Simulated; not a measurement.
P III, 13 electrons, occupied as [Ne] 3s1.5 3p1.5 (fractional occupations, a model configuration). Calculated with a radial shooting solver on a logarithmic mesh with Libxc functionals: non-relativistic Kohn-Sham, r2SCAN, spin-polarised, spherical densities, point nucleus; open shells are filled with parallel spins first; meta-GGA in the generalised Kohn-Sham scheme.

Radial electron density D(r) = 4 pi r^2 rho(r):

```
   r/bohr * D(r) (the largest magnitude, 17, reaches the edge; | marks zero)
  0.00539 | *
 0.006853 |  *
 0.008781 |    *
  0.01116 |       *
  0.01419 |           *
  0.01804 |                *
  0.02293 |                       *
  0.02916 |                               *
  0.03706 |                                        *
  0.04712 |                                                *
  0.06038 |                                                     *
  0.07676 |                                                      *
  0.09758 |                                                 *
    0.124 |                                          *
   0.1577 |                                   *
   0.2005 |                                   *
   0.2548 |                                          *
    0.324 |                                                 *
   0.4151 |                                                  *
   0.5278 |                                       *
   0.6709 |                       *
   0.8529 |           *
    1.084 |      *
    1.378 |      *
    1.752 |     *
    2.228 |   *
    2.854 | *
    3.629 *
    4.613 *
    5.864 *
```

D(r) has 3 maxima, at r = 0.0703, 0.371, 1.49 bohr, and minima at 0.179, 1.23 bohr, inside which lie 2.19, 10.42 electrons.

Cost: the calculation behind this took 0.11 s of wall time on one thread (processor not recorded).
